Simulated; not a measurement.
Reactions of C₃H₇B₂F, SMILES `C=CBB(C)F`.

Isolated molecules relaxed with PBE0-D4/def2-TZVP; ΔE leaves out vibrations. CCSD(T)/CBS is the MP2 limit (def2-TZVPP, def2-QZVPP) plus CCSD(T) − MP2 in def2-TZVPP, frozen cores. This one scheme is used for every species. DFT in def2-TZVPP. B3LYP here is the variant with VWN-RPA as its local correlation; programs differ in this. For Br outer-core shells are correlated without core-valence functions, which leaves a few kJ/mol of doubt a bond. Scalar relativity is left out up to krypton. One conformer a species, not always the lowest.

| reaction | B3LYP-D4 (kJ/mol) | HF/CBS(def2) (kJ/mol) | CCSD(T)/CBS(def2) (kJ/mol) |
| --- | --- | --- | --- |
| `C=CBB(C)F` + H₂O → `CB(O)F` + `BC=C` | -175 | -194 | -171 |
| `C=CBB(C)F` + HCl → `CB(F)BCl` + `C=C` | -70 | -74 | -71 |
| `C=CBB(C)F` → `BB(F)/C=C/C` | 40 | 34 | 41 |
| `C=CBB(C)F` + HBr → `C=CBBr` + `CBF` | -119 | -126 | -123 |
| `C=CBB(C)F` + `[AlH2][SiH2]Cl` → `CB(F)[SiH2][AlH2]` + `C=CBCl` | -25 | -6 | -25 |
| `C=CBB(C)F` + `BC[SiH3]` → `C=CBC[SiH3]` + `BB(C)F` | 3 | 4 | 2 |

Largest T1 diagnostic: 0.014, for `CB(F)[SiH2][AlH2]`.

Wall times of runs on species here: PBE0-D4/def2-TZVP vibrational analysis (13 runs), 0.8 s to 3.1 min each. They ran on 2 threads of various AMD EPYC, Arm Neoverse and Intel Xeon processors (where recorded). Some shared hosts; development build.
